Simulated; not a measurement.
A nudged elastic band was laid between two geometries of CH6FNOSi (11 atoms, charge 0, multiplicity 1).

Theory: RKS B3LYP-D4/def2-mTZVP.

- movable images: 5
- climbing image: yes
- spring: 5.0 eV/Å²
- optimiser: quadratic models (default)
- start path: through a guess of the saddle point
- force threshold: 0.05 eV/Å
- iteration limit: 60
- end points: relaxed

Initial state:

```xyz
11
Properties=species:S:1:pos:R:3
N -0.131 -1.360 1.556
C 0.301 -0.721 0.383
F -0.159 -1.395 -0.806
O -0.196 0.559 0.346
Si -0.068 1.578 -0.976
H -1.140 -1.294 1.649
H 0.155 -2.333 1.573
H 1.388 -0.758 0.293
H -1.071 1.261 -2.015
H -0.309 2.931 -0.436
H 1.297 1.475 -1.548
```

Final state:

```xyz
11
Properties=species:S:1:pos:R:3
N -0.023 -1.126 1.477
C 0.269 -0.813 0.136
F -0.227 -1.728 -0.775
O -0.385 0.409 -0.207
Si 0.457 1.623 -1.719
H -0.972 -1.477 1.577
H 0.629 -1.801 1.860
H 1.340 -0.726 -0.042
H -0.950 1.905 -2.219
H 0.401 2.737 -0.670
H -0.474 0.939 0.601
```

**Question.** What changes between the two ends?

**Answer.** Bonds broken: Si5–H11. Bonds formed: O4–H11.

**Question.** Give the energies along the band, and the barrier.

**Answer.** The run converged. The highest image is number 3 of 0 to 6, 3.50 eV above the first end and 0.95 eV above the last; the last end lies 2.55 eV above the first. Neighbouring images differ by up to 3.4 eV, so the band resolves the path poorly. A vibrational analysis at the climbing image gives one clearly imaginary mode, 1570i cm⁻¹: a first-order saddle point. The orbitals stay closed-shell, which can raise the energy where a bond breaks towards radicals; this wasn't checked here.

```csv
image,path coordinate (Å),energy (eV),Si5–H11 (Å),O4–H11 (Å)
0,0.00,0.00,1.48,2.58
1,1.33,0.03,1.48,2.58
2,2.66,0.08,1.47,2.50
3,3.99,3.50,1.67,1.25
4,5.30,2.61,2.58,0.97
5,6.61,2.59,2.60,0.97
6,7.92,2.55,2.59,0.97
```

**Question.** What is the geometry of the highest image?

**Answer.** 
```xyz
11
Properties=species:S:1:pos:R:3:forces:R:3
N 0.236 -1.345 1.427 0.00 0.00 0.00
C 0.089 -0.724 0.174 0.00 -0.01 0.00
F -1.074 -1.134 -0.519 0.00 0.00 0.00
O -0.046 0.655 0.358 -0.01 0.00 0.00
Si 0.212 1.897 -1.133 0.00 0.00 0.00
H -0.530 -1.093 2.046 0.00 0.00 0.00
H 0.284 -2.355 1.337 0.00 0.00 0.00
H 0.920 -0.977 -0.489 0.00 0.00 0.00
H 0.017 1.010 -2.320 0.00 0.00 0.00
H -1.050 2.693 -1.076 0.00 0.00 0.00
H 1.008 1.316 0.216 0.00 0.00 0.00
```

The run took 120 s on 2 threads of AMD EPYC 9B45 (Zen 5), with other jobs on the host, peak memory 0.29 GiB.
